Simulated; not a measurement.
Reactions of `CCC#CF`.

Isolated molecules relaxed with PBE0-D4/def2-TZVP; ΔE leaves out vibrations. CCSD(T)/CBS adds triple-zeta CCSD(T) − MP2 to the extrapolated MP2 energy (def2 sets, frozen cores). This one scheme is used for every species, atoms too. Functionals use def2-TZVPP. B3LYP here is the variant with VWN-RPA as its local correlation; programs differ in this. No spin–orbit coupling; open shells (•) take unrestricted orbitals. Spin–orbit coupling would lower the free atoms: a little for C, F. Bonds to Ge are less sure, by a few kJ/mol each and by 10 to 20 or more in all where they break to atoms, as the def2 sets lack core-valence functions. Scalar relativity is left out up to krypton. One conformer a species, not always the lowest.

```csv
reaction,CCSD(T)/CBS(def2) (kcal/mol)
`CCC#CF` + GeH₄ → `FC#C[CH2][GeH3]` + CH₄,?
`CCC#CF` → `CC1=CC1F`,-6.5
`CCC#CF` → 4 C• + F• + 5 H•,988.5
`CCC#CF` → `C#CC(C)F`,-15.5
`CCC#CF` → `C=C=C(C)F`,-15.9
`CCC#CF` → `FCC1=CC1`,4.7
`CCC#CF` + H₂O → `OCC#CF` + CH₄,?
`CCC#CF` + `CCCCC` → `CCC#CCCCCC` + H–F,-32.0
`CCC#CF` → `C#CCCF`,?
`CCC#CF` + H₂S → `FC#CS` + ethane,6.8
```

(1) Fill in the missing values. (An estimate is asked.)

Largest T1 diagnostic: 0.013, for `FC#CS`.

Results:

(1) Computed: `CCC#CF` + GeH₄ → `FC#C[CH2][GeH3]` + CH₄: -8.3 kcal/mol; `CCC#CF` + H₂O → `OCC#CF` + CH₄: +12.5 kcal/mol; `CCC#CF` → `C#CCCF`: -14.9 kcal/mol.

Wall-clock times of runs on species here (2 to 25 atoms): PBE0-D4/def2-TZVPP single point (17 runs), 0.15 to 9 s each on 2 to 4 threads, plus one NVIDIA H100 GPU for 2 of the runs; CCSD(T)/def2-TZVPP single point (17 runs), 0.25 s to 4.1 min each on 2 to 4 threads, plus one NVIDIA H100 GPU for 2 of the runs. They ran on various AMD EPYC and Arm Neoverse processors (where recorded). Some hosts and some GPUs were shared, and the program was a development build.
